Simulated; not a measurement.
Input (HF/def2-QZVPP):
A basis named .json is the Basis Set Exchange file of that set.

Input:
```yaml
crystal:
  periodic: [false, false, false]
  atoms:
    - {symbol: In, position_ang: [0.94616280, -0.21979114, -0.32751983]}
    - {symbol: Br, position_ang: [-0.75500363, 1.81368730, -1.15238136]}
    - {symbol: Br, position_ang: [-0.56962429, -1.50597971, 1.61090912]}
basis:
  gaussian:
    orbitals: def2-QZVPP.json
hamiltonian:
  xc: hf
total_charge: -1
```

Output:

```
Functional definition: HF
integrals: 0.25 GiB planned
1859 factors; their error is unknown
mean field: 1.54 GiB planned
mean field evaluation 1: about -145152.9748 eV, gradient 1.1e1 eV
mean field evaluation 2: about -145153.3133 eV, gradient 6.3e0 eV
mean field evaluation 4: about -145153.3959 eV, gradient 5.7e-1 eV
mean field evaluation 8: about -145155.1136 eV, gradient 1.0e0 eV
mean field -145155.11399677 eV, -5334.3520497112 hartree, gradient 3.8e-5 eV, S^2 0.000000; 0 other end points of the search recorded, 0 dependent functions left out
reference -145155.11399677 eV, -5334.3520497112 hartree; 46, 46 occupied and 214, 214 virtual orbitals, 1859 factors
Total energy: -145155.11399677 eV, -5334.3520497112 hartree
```
